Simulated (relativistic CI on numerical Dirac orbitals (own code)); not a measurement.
Sensitivity of the levels of Sg XXI to α and to the nuclear radius

Computed by Dirac-Coulomb-Breit CI, orbitals from a KLI potential per configuration, derivatives by finite differences, unscaled Slater integrals, QED left out (own radial code, finite nucleus).

Configuration list (outside the closed core [Xe] 4f14 5d10 6s2): 5f⁶, 5f⁵7s, 5f⁴7s². The list is cut by size and lacks configurations that can hold low levels.

With x = (α/α₀)² − 1 an excitation energy changes as ω = ω₀ + qx; K = 2q/ω₀ is the relative enhancement. Terms are leading LS components, so labels can repeat. The field-shift factor is F = δν/δ⟨r²⟩ for the transition from the lowest level.

Lowest level 5f⁶ ⁵D0.

```
  Level  ω₀ (cm⁻¹)  q (cm⁻¹)  F (GHz/fm²)
5f⁶ ⁵D1    21640.6     30230         20.2
5f⁶ ⁷F2    36588.8     45020         30.6
5f⁶ ⁷F3    46206.4     50000         34.6
5f⁶ ⁵G6    50469.8     30740         24.1
5f⁶ ⁷F4    53012.4     52080         36.7
5f⁶ ⁷F0    55335.1     55770         39.1
5f⁶ ⁷F5    56648.7     49730         35.8
5f⁶ ⁷F6    69448.0     58060         42.2
5f⁶ ³F2    71780.3     40820         32.4
5f⁶ ⁷F1    72319.4     63590         45.7
5f⁶ ³G3    75907.9     45520         35.6
5f⁶ ³H4    81033.6     49300         38.5
5f⁶ ⁷F5    81751.6     54290         41.5
```

At this charge energies of transitions that change n are usually good to better than 1 %, and those within a shell (Δn = 0) to a few per cent. Terms inside the open d or f shell come out 10 to 20 % too wide with unscaled integrals.

(1) Which transition from the lowest level has the largest |K|?

Results:

(1) 5f⁶ ⁵D1 at 21640.6 cm⁻¹, K = 2.79.
